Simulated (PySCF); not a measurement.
From one molecule to another.

First species: C5H6OS.
SMILES: `COc1ccsc1`

Second species: Butyl vinyl ether, C6H12O.
Numbering: `[CH2:1]=[CH:2][O:3][CH2:4][CH2:5][CH2:6][CH3:7]` (hydrogens: H8, H9 on C1; H10 on C2; H11, H12 on C4; H13, H14 on C5; H15, H16 on C6; H17, H18, H19 on C7)

Levels: PBE0/pcSseg-1 for dipole moment, HOMO energy, LUMO energy and HOMO–LUMO gap; GFN2-xTB for rotational constant A and rotational constant C. Geometries: GFN2-xTB. Each species is one conformer at its optimised geometry, gas phase, non-relativistic unless stated; the electronic structure was computed with PySCF and density fitting.

Dipoles, sizes and rotational constants follow the conformer. The torsions of the flexible species, by atom-mapped SMILES:
- `[CH3:1][O:2][c:3]1[cH:4][cH:5][s:6][cH:7]1`: C1–O2–C3–C4 179°
- `[CH2:1]=[CH:2][O:3][CH2:4][CH2:5][CH2:6][CH3:7]`: C1–C2–O3–C4 0°, C2–O3–C4–C5 180°, O3–C4–C5–C6 180°, C4–C5–C6–C7 180°

Values for the first species:

```
Dipole moment         : 1.15 D
HOMO energy           : -6.35 eV
LUMO energy           : -0.20 eV
HOMO–LUMO gap         : 6.15 eV
Rotational constant A : 5.748 GHz
Rotational constant C : 1.238 GHz
```

(1) Estimate the same properties for the second species, and the change in each.

## Answers

(1) 
```csv
property,first,second,second less first
dipole moment,1.15 D,1.10 D,-0.05 D
HOMO energy,-6.35 eV,-6.68 eV,-0.33 eV
LUMO energy,-0.20 eV,1.09 eV,+1.29 eV
HOMO–LUMO gap,6.15 eV,7.77 eV,+1.62 eV
rotational constant A,5.748 GHz,10.715 GHz,+4.967 GHz
rotational constant C,1.238 GHz,0.872 GHz,-0.366 GHz
```

On the first: In atomic units the dipole is 0.45 e·bohr (1 au = 2.5417 D). A dipole of 1.15 D is allowed in Cs, and pure rotational transitions are dipole-allowed.

On the second: The dipole matches unit charges of opposite sign 0.23 Å apart (1 e·Å = 4.8032 D).

Run times: of two timed runs behind this (PBE0/pcSseg-1 NMR shielding; inputs of 13 to 19 atoms), the shorter needed 12 s of wall time and the longer 23 s, on one thread (processor not recorded).
